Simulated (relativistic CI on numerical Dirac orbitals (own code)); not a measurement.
## Lr19+: sensitivity of the levels to the model

Base calculation: Dirac-Coulomb-Breit CI, KLI orbitals optimised for each configuration, model QED (radiative potential, 1s self-energy scaled to tabulated hydrogen-like ionisation energies), unscaled Slater integrals.

Configurations in the expansion (outside the closed core [Xe] 4f14 5d10): 5f⁴6s², 5f⁶, 5f⁵6s, 5f³6s²6p, 5f⁴6s6p, 5f⁵6p, 5f³6s6p², 5f³6s²5g, 5f²6s²6p6d, 5f³6s²6d, 5f²6s²6p7s, 5f³6s²7s, 5f³6s²8s, 5f²6s²6f7s, 5f²6s²6p², 5f6s²6p³, 5f²6s6p³, 5f6s²5g6p², 5f6s²6p²6d, 5f6s²6p²7s, 5f²6s²7s², 5f6s²6p7s², 5f²6s6p7s², 5f6s²5g7s², 5f6s²6d7s². Double excitations out of closed p, d and f shells are left out; levels of such configurations are missing from the list, as are those of other unlisted configurations, and high levels can miss mixing partners.

Variants: (1) only the first configuration; (2) one mean potential for all configurations. Shifts of the energy above 5f⁴6s² ⁵I4, in cm⁻¹, for the lowest level and the first level of each name with at least 55 % of one term (blank where a level changes its place among those of its configuration and J or its character, or is not in the variant):

```tsv
Level	Base	Δ(1)	Δ(2)
5f⁴6s² ⁵I4	0.0	0.0	0.0
5f⁴6s² ⁵I5	20301.6	-587.5	+144.5
5f⁴6s² ⁵I6	32819.9	-463.0	+165.0
5f⁴6s² ⁵F1	34492.7	+1175.7	+114.8
5f⁴6s² ³K6	54496.3	-69.6	+217.6
5f⁴6s² ⁵D1	71011.2	+916.0	+69.0
5f⁴6s² ³P1	72752.7	+949.6	+246.6
5f⁴6s² ³L8	77721.3	+67.0	+214.4
5f⁴6s² ³M9	77996.6	-209.4	+187.5
5f⁴6s² ³I6	82090.9	+775.3	+232.4
5f⁴6s² ⁵D2	82825.0	+1436.6	+195.6
5f⁴6s² ³M10	93109.5	-844.1	+157.2
```

At this charge transitions that keep the count of f electrons are usually good to a few per cent. Terms inside the open d or f shell come out 10 to 20 % too wide with unscaled integrals. Levels that differ in their count of f electrons can be misplaced by several ten thousand cm⁻¹, since the correlation energy of f electrons is missing or only estimated; rates across such gaps can be off by orders of magnitude.

Ionisation energy from one configuration of each of the two ions, the ground ones as tabulated or assumed: base 406.925 eV. The NIST ASD value (theoretical) is 431 ± 21 eV. The gap of more than 2 % comes from missing correlation, or from a tabulated value that is itself an estimate.

LS names give the leading component of a level, which can be under half, so a name can repeat, a term be missing and a line seem to break the LS rules.

Run times: 3 timed runs behind this took 0.12 to 7.4 s of wall time each, on one thread of Intel Xeon 6975P-C (Granite Rapids). The hosts were shared with other jobs, which can slow a run.
